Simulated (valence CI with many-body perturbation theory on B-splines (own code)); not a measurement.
Cf⁵⁷⁺: what the settings do

Computed by configuration interaction combined with many-body perturbation theory (CI+MBPT): five valence electrons over a frozen Dirac-Fock core [Kr], a basis of 6 s, 6 p, 5 d, 5 f, 1 g functions for each j, with the one-electron correlation potential Σ1 (screened to all orders), the two-electron term Σ2, the three-electron term Σ3, Breit, model QED; selected single and double excitations, second order for the rest, scaled by the run's own slope (own B-spline code, finite nucleus).

The last digits are not significant, and no measured levels were compared; by estimate large intervals hold to a few tenths of a per cent, small ones and those within an open d or f shell to about a per cent. Only levels of the ground parity were solved; by the run's estimate the other parity begins above the list, which can be wrong where configurations are misplaced.

The reference run has the lowest level (4d3/2^4 4d5/2) J=5/2 and an ionisation energy of 3582.99 eV. Its largest variational space holds 10000 state functions.

Levels are named by their leading jj configuration (3d3/2^4 stands for four electrons in 3d with j = 3/2), which in mixed levels can hold well under half, so a name can repeat and another be missing. Letters in brackets count levels of one name in rising energy.

Changed runs:
A. Davidson tolerance 2e-05 → 0.0003
B. shift of the energy in Σ1 (hartree) 0 → -64.067; logarithmic knot step 0.27 → 0.33
C. size limit of the variational space 10000 → 3000; second order for the rest on → off
D. Davidson tolerance 2e-05 → 0.03 (bad on purpose)

Excitation energies of the reference run in cm⁻¹, and shifts in cm⁻¹:

```
                      Level  Reference  A        B      C     D
(4d3/2^3 4d5/2^2) J=5/2 [a]     577374  0   -57392   +155     0
(4d3/2^3 4d5/2^2) J=7/2 [a]     630195  0   -57034   +331  +0.1
(4d3/2^3 4d5/2^2) J=3/2 [a]     638794  0   -57079   -174  -0.1
   (4d3/2^3 4d5/2^2) J=11/2     641071  0   -57082   -112  +0.1
    (4d3/2^3 4d5/2^2) J=9/2     664888  0   -57240   +227  +0.1
(4d3/2^3 4d5/2^2) J=5/2 [b]     683131  0   -57389   +384  +0.5
(4d3/2^3 4d5/2^2) J=7/2 [b]     701303  0   -57140   +440  +0.2
    (4d3/2^3 4d5/2^2) J=1/2     704863  0   -58084   -672  -0.1
(4d3/2^3 4d5/2^2) J=3/2 [b]     789619  0   -57956    -88     0
(4d3/2^2 4d5/2^3) J=5/2 [a]    1200860  0  -114110    -75  -0.1
(4d3/2^2 4d5/2^3) J=7/2 [a]    1244570  0  -114342   +191  +0.1
   (4d3/2^2 4d5/2^3) J=11/2    1250670  0  -114356    -24  +0.1
     Ionisation energy (eV)    3582.99  0    +4.97  -0.13     0
```

No effect on these energies: A.

Time and hardware: 5 timed runs behind this took 34 to 52 s of wall time each (median 45 s), on one thread of Arm Neoverse V2. The hosts were shared, so the times are rough.
